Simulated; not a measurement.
Q: Charge is removed step by step from the 6s1/2 level of the thulium ion Tm+, starting from [Xe] 4f13 6s1. Level of theory: Dirac Kohn-Sham, BLYP, spin-unpolarised, spherical densities, point nucleus; open shells are shared between the two j in proportion to 2j + 1 (a radial shooting solver on a logarithmic mesh with Libxc functionals). At the starting occupation the eigenvalue is -9.228 eV. Estimate the energy to remove one whole electron from this level, the eigenvalue at the end, and how far E(n) bends from a straight line.

A: Delta-SCF 12.250 eV; final eigenvalue -15.350 eV; the deviation from the straight line is -0.767 eV at 0.5 electron removed, the largest on the grid computed. Slater's transition state (half an electron removed) gives 12.227 eV. Integrating minus the eigenvalue over the occupation (Janak's theorem) gives 12.250 eV. The mean slope of the eigenvalue, de/dn, is 6.12 eV per electron. Ionisation energy of Tm+ in the NIST Atomic Spectra Database: 12.07 eV (semi-empirical).

Beside tabulated values, note that spin-unpolarised runs miss the spin-polarisation part of the exchange energy of open shells.

Timing: 9 timed runs behind this took 0.23 to 0.26 s of wall time each (median 0.25 s), on one thread (processor not recorded).
